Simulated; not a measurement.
Two members of one family (Series ZnMeX), computed with an electronic-structure code in the gas phase. Binding counts from free atoms in the multiplicity of their measured ground term, without zero-point energy. The structures are stationary points that may keep the symmetry of their start.

First: ZnMeH (singlet, charge 0, PBE-D4/def2-TZVP geometry).

| atom | x (Å) | y (Å) | z (Å) |
| --- | --- | --- | --- |
| Zn1 | 0.594 | -1.028 | 0.340 |
| C2 | -0.342 | 0.591 | -0.196 |
| H3 | -1.340 | 0.354 | -0.591 |
| H4 | 0.216 | 1.125 | -0.978 |
| H5 | -0.467 | 1.272 | 0.659 |
| H6 | 1.339 | -2.315 | 0.765 |

| level | HOMO (eV) | LUMO (eV) | gap (eV) | binding per atom (eV) |
| --- | --- | --- | --- | --- |
| PBE-D4/def2-SVP | -6.15 | 0.05 | 6.20 | 2.99 |
| PBE-D4/def2-TZVP | -6.37 | -0.98 | 5.39 | 2.95 |
| B3LYP-D4/def2-TZVP | -7.31 | -0.54 | 6.77 | 2.92 |
| HSE06-D4/def2-TZVP | -7.10 | -0.61 | 6.49 | 2.93 |
| ωB97M-V/def2-TZVP | -9.71 | 1.04 | 10.75 | 2.94 |

Metal–donor distances: 1 × C 1.94 Å, 1 × H 1.55 Å.

Second: ZnMeF (singlet, charge 0, PBE-D4/def2-TZVP geometry).

```xyz
6

Zn    0.122   -0.315    1.121
C    -0.078    0.201   -0.714
H     0.895    0.493   -1.130
H    -0.768    1.051   -0.792
H    -0.478   -0.638   -1.298
F     0.307   -0.791    2.814
```

Problem. What does the change do? Estimate second minus first.

Solution. 
| level | Δ HOMO (eV) | Δ LUMO (eV) | Δ gap (eV) | Δ binding per atom (eV) |
| --- | --- | --- | --- | --- |
| PBE-D4/def2-SVP | -0.90 | -1.13 | -0.23 | 0.38 |
| PBE-D4/def2-TZVP | -1.25 | -0.43 | 0.82 | 0.38 |
| B3LYP-D4/def2-TZVP | -1.29 | -0.37 | 0.92 | 0.33 |
| HSE06-D4/def2-TZVP | -1.26 | -0.31 | 0.95 | 0.34 |
| ωB97M-V/def2-TZVP | -1.32 | -0.13 | 1.19 | 0.34 |

Metal–donor distances: 1 × C 1.92 Å, 1 × F 1.77 Å.

Run times: 18 timed runs behind this (inputs of 6 atoms) took 0.45 to 36 s of wall time each (median 2.9 s), on 4 threads of Arm Neoverse V1 or Intel Xeon at 2.5 GHz. For example: PBE-D4/def2-SVP single point (2 runs), 0.45 to 1.1 s each; B3LYP-D4/def2-TZVP single point (2 runs), 0.75 to 2.9 s each; wB97M-V/def2-TZVP single point (2 runs), 2.6 to 8 s each; PBE-D4/def2-TZVP relaxation (2 runs), 4.5 to 11 s each. Each time covers all that its run computed. The hosts were shared, so the times are rough. The program was a development build.
